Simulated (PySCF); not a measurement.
# Two-component Hartree-Fock for Ra⁷²⁺ (radium, charge +72)

Start: [Ne] 3s2 3p4; 3p1/2 filled at m_j = -1/2, +1/2; 3p3/2 filled at m_j = +1/2, +3/2. Calculated with PySCF 2.14 in an uncontracted even-tempered set (17 s from 27 bohr⁻², ratio 2.4; 15 p from 35 bohr⁻², ratio 2.4; 4 d from 120 bohr⁻², ratio 2.6; 4 f from 180 bohr⁻², ratio 2.6): generalised Hartree-Fock with the X2C-1e Hamiltonian and a Gaussian nucleus; one run each with spin-orbit coupling (SO) switched off, then screened by Boettger's factors.

| spinor shell | electrons | ε, spin-free (eV) | ε, screened SO (eV) | weight of nominal j (screened SO) | rms radius, screened SO (bohr) |
| --- | --- | --- | --- | --- | --- |
| 1s1/2 | 2 | -110915.6 | -110845.3 | 1.000 | 0.0163 |
| 2s1/2 | 2 | -25496.4 | -25470.9 | 1.000 | 0.0653 |
| 2p1/2 | 2 | -22499.8 | -24794.2 | 1.000 | 0.0548 |
| 2p3/2 | 4 | -22499.8 | -21644.0 | 1.000 | 0.0635 |
| 3s1/2 | 2 | -10142.9 | -10133.9 | 1.000 | 0.158 |
| 3p1/2 | 2 | -9284.2 | -9880.0 | 1.000 | 0.149 |
| 3p3/2 | 2 | -9284.2 | -9052.0 | 1.000 | 0.163 |

| quantity | spin-free | screened SO |
| --- | --- | --- |
| E (hartree) | -18518.28653 | -18594.02146 |
| M_J | 2 | 2 |
| ⟨J²⟩ | 6.000 | 6.000 |
| ⟨L²⟩ | 2.000 | 3.375 |
| ⟨S²⟩ | 2.000 | 1.434 |

Each row is a mean over spinors that exchange with the open shell spreads, by up to 47.530 eV (3s1/2).

Breit and QED terms are absent; they matter most for the inner s and p1/2 levels.

Densities and radii are taken from the X2C orbitals without a picture-change correction, which distorts them close to the nucleus.

Without spin-orbit coupling the j labels of p, d and f shells carry no meaning; the spin-free column gives the mean over the occupied spinors of each nl shell.

Of two timed runs behind this, the shorter took 4.5 s of wall time and the longer 8.4 s, on one thread of Arm Neoverse V1. The hosts were shared, so the times are rough. Work shared with other runs, such as the integrals, isn't counted.
